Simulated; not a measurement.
Ionisation ladder of platinum, from Pt XLV to Pt LXVI. Each ion is in the ground configuration listed by NIST, and IE = E(next ion) - E(this ion). Method: scalar-relativistic Kohn-Sham, BLYP, spin-polarised, spherical densities, finite nucleus; open shells are filled with parallel spins first (spin-orbit coupling, left out, can overturn this in heavy ions); Fermi nuclear charge, rms radius 5.427 fm; computed with a radial shooting solver on a logarithmic mesh with Libxc functionals.

| species | configuration | E (hartree) | IE, Delta-SCF (eV) | IE, NIST (eV) | kind | error (eV) |
|---|---|---|---|---|---|---|
| Pt XLV | [Ar] 3d10 4s2 4p4 | -17108.4671 | 2323.9 | 2291 | theory | +32.9 |
| Pt XLVI | [Ar] 3d10 4s2 4p3 | -17023.0651 | 2397.4 | 2350 | theory | +47.4 |
| Pt XLVII | [Ar] 3d10 4s2 4p2 | -16934.9609 | 2456.5 | 2536 | theory | -79.5 |
| Pt XLVIII | [Ar] 3d10 4s2 4p1 | -16844.6876 | 2514.7 | 2603 | theory | -88.3 |
| Pt XLIX | [Ar] 3d10 4s2 | -16752.2731 | 2776.1 | 2762 | theory | +14.1 |
| Pt L | [Ar] 3d10 4s1 | -16650.2515 | 2843.1 | 2828 | semi-emp. | +15.3 |
| Pt LI | [Ar] 3d10 | -16545.7678 | 4744.7 | 4715 | exp. | +29.7 |
| Pt LII | [Ar] 3d9 | -16371.4023 | 4880.6 | 4839 | theory | +41.6 |
| Pt LIII | [Ar] 3d8 | -16192.0430 | 5017.5 | 4980 | theory | +37.5 |
| Pt LIV | [Ar] 3d7 | -16007.6536 | 5155.2 | 5128 | theory | +27.2 |
| Pt LV | [Ar] 3d6 | -15818.2029 | 5293.6 | 5270 | theory | +23.6 |
| Pt LVI | [Ar] 3d5 | -15623.6673 | 5472.5 | 5410 | theory | +62.5 |
| Pt LVII | [Ar] 3d4 | -15422.5569 | 5616.5 | 5654 | theory | -37.5 |
| Pt LVIII | [Ar] 3d3 | -15216.1548 | 5761.4 | 5800 | theory | -38.6 |
| Pt LIX | [Ar] 3d2 | -15004.4267 | 5907.1 | 5959 | theory | -51.9 |
| Pt LX | [Ar] 3d1 | -14787.3443 | 6053.3 | 6106 | theory | -52.7 |
| Pt LXI | [Ar] | -14564.8880 | 6653.7 | 6517 | theory | +136.7 |
| Pt LXII | [Ne] 3s2 3p5 | -14320.3692 | 6782.1 | 6646 | theory | +136.1 |
| Pt LXIII | [Ne] 3s2 3p4 | -14071.1303 | 6908.8 | 6787 | theory | +121.8 |
| Pt LXIV | [Ne] 3s2 3p3 | -13817.2374 | 7075.8 | 6918 | theory | +157.8 |
| Pt LXV | [Ne] 3s2 3p2 | -13557.2070 | 7207.4 | 7512 | theory | -304.6 |
| Pt LXVI | [Ne] 3s2 3p1 | -13292.3396 | 7336.8 | 7660 | theory | -323.2 |

Reference values: NIST Atomic Spectra Database (exp. = measured, semi-emp. = semi-empirical, theory = theoretical value adopted there). Errors are taken from the NIST values before rounding. The ionisation energy per charge of the ion left behind rises most, in proportion, at Pt LI ([Ar] 3d10), from 56.863 to 93.034 eV. Open shells are spherical and high-spin; term and fine-structure splittings are not resolved. Spin-orbit splitting is averaged out at the scalar-relativistic level.

Time and hardware: 23 timed runs behind this took 0.1 to 0.18 s of wall time each (median 0.12 s), on one thread (processor not recorded).
